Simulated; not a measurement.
Sb3+, configuration [Ar] 3d10 4s2 4p4 4d10 5s2 4f2 (not the ground configuration). Method: scalar-relativistic Kohn-Sham, PBE, spin-unpolarised, spherical densities, point nucleus; computed with a radial shooting solver on a logarithmic mesh with Libxc functionals.

Normalised radial functions P(r) = r R(r), r in bohr:

r	5p
0.002345	0.0018
0.003153	0.0031
0.004205	0.0052
0.005653	0.0086
0.00754	0.0142
0.01014	0.0232
0.01352	0.0368
0.01818	0.0574
0.02425	0.0851
0.0326	0.1201
0.04348	0.1545
0.05845	0.1755
0.07796	0.1588
0.1048	0.0795
0.1398	-0.0587
0.188	-0.2091
0.2507	-0.2576
0.3371	-0.1120
0.4496	0.1760
0.5996	0.3929
0.8061	0.2958
1.075	-0.1172
1.446	-0.5889
1.928	-0.7901
2.592	-0.6403
3.457	-0.3322
4.648	-0.0994
6.2	-0.0160
8.335	-0.0010

5p (empty): eigenvalue -33.905 eV, 3 radial nodes at r = 0.125, 0.380, 1.00 bohr, <r> = 2.19 bohr, 90 % of the charge inside 3.15 bohr.

Cost: the run behind this took 0.14 s (wall time) on one thread (processor not recorded).
